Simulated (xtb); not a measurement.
C6H13, charge -1, singlet, at a GFN2-xTB geometry of the parent state (a state made from the parent by changing its charge); xtb with GFN0-xTB.

xtb was given this input:
```
$ xtb mol.xyz --gfn 0 --chrg -1 --uhf 0 --json

# file mol.xyz
19

C     -2.22365079     0.70953404     0.25017021
C     -1.74987497    -0.60924037    -0.39374897
C     -0.34165507    -0.54364901    -0.83997967
C      0.78500871    -1.04060170    -0.02143664
C      1.96830218    -0.06167243     0.03185635
C      1.59622970     1.23481547     0.73872037
H     -1.62679024     0.93337737     1.13064456
H     -2.12218896     1.53063301    -0.45553397
H     -3.26743735     0.63117922     0.54592214
H     -1.87352048    -1.41183918     0.33789918
H     -2.40379414    -0.81670871    -1.24687253
H     -0.11717209    -0.05448142    -1.77331812
H      0.44039954    -1.25577448     0.99342040
H      1.16351161    -1.98728287    -0.43922555
H      2.29388972     0.15908079    -0.98682227
H      2.80203965    -0.53645198     0.55413859
H      0.77028189     1.71919203     0.22334346
H      1.29207285     1.03595780     1.76449397
H      2.44254933     1.91800254     0.75842048
```

Question: Write the output that xtb gives for this input, abridged.

Answer: 
```
   ID    Z sym.   atoms
    1    6 C      1-6
    2    1 H      7-19

           -------------------------------------------------
          |                Calculation Setup                |
           -------------------------------------------------

           -------------------------------------------------
          |                 G F N 0 - x T B                 |
           -------------------------------------------------

          ...................................................
          :                      SETUP                      :
          :.................................................:
          :  # basis functions                  50          :
          :  # atomic orbitals                  50          :
          :  # shells                           38          :
          :  # electrons                        38          :
          :  electronic temp.          300.0000000     K    :
          :  accuracy                    1.0000000          :
          :  -> integral cutoff          0.2500000E+02      :
          :  -> integral neglect         0.1000000E-07      :
          ...................................................

         :::::::::::::::::::::::::::::::::::::::::::::::::::::
         ::                     SUMMARY                     ::
         :::::::::::::::::::::::::::::::::::::::::::::::::::::
         :: total energy             -21.321712821134 Eh    ::
         :: gradient norm              0.033311833133 Eh/a0 ::
         :: HOMO-LUMO gap              5.291673750978 eV    ::
         ::.................................................::
         :: H0 energy                -20.497253127002 Eh    ::
         :: repulsion energy           0.319291334875 Eh    ::
         :: electrostat energy        -1.137224542723 Eh    ::
         :: -> Gsolv                   0.000000000000 Eh    ::
         ::    -> Gsasa                0.000000000000 Eh    ::
         ::    -> Gshift               0.000000000000 Eh    ::
         :: dispersion energy         -0.006526486284 Eh    ::
         :: short-range corr.          0.000000000000 Eh    ::
         :: add. restraining           0.000000000000 Eh    ::
         :: total charge              -1.000000000000 e     ::
         :::::::::::::::::::::::::::::::::::::::::::::::::::::

           -------------------------------------------------
          |                Property Printout                |
           -------------------------------------------------

    * Orbital Energies and Occupations

         #    Occupation            Energy/Eh            Energy/eV
      -------------------------------------------------------------
         1        2.0000           -0.6379012             -17.3582
       ...           ...                  ...                  ...
         7        2.0000           -0.5586278             -15.2010
         8        2.0000           -0.5565347             -15.1441
         9        2.0000           -0.5481921             -14.9171
        10        2.0000           -0.5390487             -14.6683
        11        2.0000           -0.5297118             -14.4142
        12        2.0000           -0.5129943             -13.9593
        13        2.0000           -0.5102498             -13.8846
        14        2.0000           -0.5015725             -13.6485
        15        2.0000           -0.4934115             -13.4264
        16        2.0000           -0.4898945             -13.3307
        17        2.0000           -0.4839516             -13.1690
        18        2.0000           -0.4749168             -12.9231
        19        2.0000           -0.3501781              -9.5288 (HOMO)
        20                         -0.1557126              -4.2372 (LUMO)
        21                         -0.1535796              -4.1791
        22                         -0.1485344              -4.0418
        23                         -0.1268339              -3.4513
[...]
        27                         -0.0982800              -2.6743
        28                         -0.0894034              -2.4328
        29                         -0.0802111              -2.1827
        30                         -0.0739739              -2.0129
       ...                                ...                  ...
        50                          0.4622022              12.5772
      -------------------------------------------------------------
                  HL-Gap            0.1944654 Eh            5.2917 eV
             Fermi-level            0.0000000 Eh            0.0000 eV

     #   Z          covCN         q      C6AA      α(0)
     1   6 C        3.751    -0.349    31.275     8.071
     2   6 C        3.800    -0.014    23.321     6.960
     3   6 C        2.888    -0.248    36.588     9.886
     4   6 C        3.802    -0.055    24.144     7.081
     5   6 C        3.801    -0.089    24.853     7.184
     6   6 C        3.752    -0.334    30.831     8.013
     7   1 H        0.925     0.054     2.273     2.358
     8   1 H        0.925     0.032     2.555     2.500
     9   1 H        0.925    -0.001     3.067     2.739
    10   1 H        0.924    -0.019     3.417     2.891
    11   1 H        0.924    -0.038     3.814     3.054
    12   1 H        0.926     0.041     2.438     2.442
    13   1 H        0.924     0.005     2.980     2.700
    14   1 H        0.923    -0.038     3.811     3.053
    15   1 H        0.924    -0.012     3.266     2.826
    16   1 H        0.924    -0.032     3.670     2.996
    17   1 H        0.925     0.067     2.119     2.276
    18   1 H        0.925     0.032     2.555     2.500
    19   1 H        0.925    -0.001     3.077     2.743

 Mol. C6AA /au·bohr⁶  :       2946.799196
 Mol. C8AA /au·bohr⁸  :      62178.761325
 Mol. α(0) /au        :         82.271099

Wiberg/Mayer (AO) data.
largest (>0.10) Wiberg bond orders for each atom

 ---------------------------------------------------------------------------
     #   Z sym  total        # sym  WBO       # sym  WBO       # sym  WBO
 ---------------------------------------------------------------------------
     1   6 C    3.978 --     2 C    0.992     9 H    0.984     8 H    0.983
                             7 H    0.983
     2   6 C    3.990 --     3 C    1.046     1 C    0.992    10 H    0.974
                            11 H    0.974
     3   6 C    3.192 --     2 C    1.046     4 C    1.036    12 H    0.979
     4   6 C    3.989 --     3 C    1.036     5 C    0.996    13 H    0.973
                            14 H    0.967
     5   6 C    3.989 --     6 C    1.026     4 C    0.996    16 H    0.980
                            15 H    0.978
     6   6 C    3.981 --     5 C    1.026    19 H    0.984    18 H    0.982
                            17 H    0.980
     7   1 H    0.987 --     1 C    0.983
     8   1 H    0.988 --     1 C    0.983
     9   1 H    0.981 --     1 C    0.984
    10   1 H    0.983 --     2 C    0.974
    11   1 H    0.990 --     2 C    0.974
    12   1 H    0.982 --     3 C    0.979
    13   1 H    0.980 --     4 C    0.973
    14   1 H    0.998 --     4 C    0.967
    15   1 H    0.981 --     5 C    0.978
    16   1 H    0.982 --     5 C    0.980
    17   1 H    0.988 --     6 C    0.980
    18   1 H    0.981 --     6 C    0.982
    19   1 H    0.982 --     6 C    0.984
 ---------------------------------------------------------------------------

Topologies differ in total number of bonds
Writing topology from bond orders to xtbtopo.mol

 dipole moment from electron density (au)
     X       Y       Z
   0.6747   1.0142   1.5023  total (Debye):    4.916

           -------------------------------------------------
          | TOTAL ENERGY              -21.321712821134 Eh   |
          | GRADIENT NORM               0.033311833133 Eh/α |
          | HOMO-LUMO GAP               5.291673750978 eV   |
           -------------------------------------------------

normal termination of xtb
```
